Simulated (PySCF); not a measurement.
Finite-field polarisability of Ne⁺ (neon, charge +1)

[He] 2s2 2p5, 2P determinant. Calculation: PySCF 2.14, in aug-cc-pwCVDZ (5s4p2d, 27 functions); the non-relativistic Hamiltonian (point nucleus). Frozen: 1s2. Energy changes in a uniform field (μhartree):

| axis | F (au) | HF | MP2 | CCSD | CCSD(T) |
| --- | --- | --- | --- | --- | --- |
| x | 0.013 | -103.011 | -105.937 | -105.981 | -106.153 |
| x | 0.026 | -412.058 | -423.769 | -423.946 | -424.633 |
| y | 0.013 | -93.883 | -98.169 | -98.438 | -98.672 |
| y | 0.026 | -375.588 | -392.745 | -393.822 | -394.755 |

By symmetry the remaining axis equals y.

Problem. Derive α along x at CCSD(T) from the two fields.

Solution. With ΔE = −αF²/2 − γF⁴/24, α = −(16 ΔE(F) − ΔE(2F))/(6F²) = 1.256 bohr³.

Problem. And the mean polarisability at each level?

Solution. The components xx, yy, zz at CCSD(T) are 1.256, 1.168, 1.168, the third axis being equal by symmetry to one of the two computed. Means: HF 1.147, MP2 1.192, CCSD 1.195, CCSD(T) 1.197 bohr³.

A double-zeta set is small for polarisabilities.
